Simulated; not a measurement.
Final energies of [WF5(OH)]+ in kcal/mol relative to the state "doublet", each level at its own relaxed geometry (unnamed code in def2-TZVP with def2 ECPs; the program runs unrestricted). A star marks a level that ends at another structure (bonds, symmetry or shape) than PBE0. These are local relaxations, not a global search.

The multiplicity alone is fixed; the levels may sit in different spatial states of the open shells.

The structure taken as zero, at PBE0/def2-TZVP with def2 ECPs:

```xyz
8

W     -0.2775     0.4815    -0.1317
F     -0.8857     2.1296    -0.3995
F      1.2604     0.9483     0.7094
F      0.7033     0.1681    -1.6169
F     -0.9609     0.0584     1.4870
F     -1.6423    -0.4150    -0.8951
O      0.4728    -1.5964     0.1971
H      1.3299    -1.7745     0.6495
```
Charge +1, spin multiplicity 2.

```tsv
state	ends at PBE0 as	PBE	r2SCAN	B3LYP (VWN5)	PBE0
doublet	bonds of the start, six-coordinate with largest angles of 180° and 165°, trans F/F, F/F, F/O (Cs)	0.0	0.0	0.0	0.0
quartet	bonds of the start, six-coordinate with largest angles of 172° and 166°, trans F/F, F/O (Cs)	82.2*	99.7	96.0	96.7
```

* quartet, PBE: complex of F5W + HO (closest contact F···O 2.0 Å, total charge +1) (Cs).

Spin–orbit coupling is left out, which matters for heavy atoms.
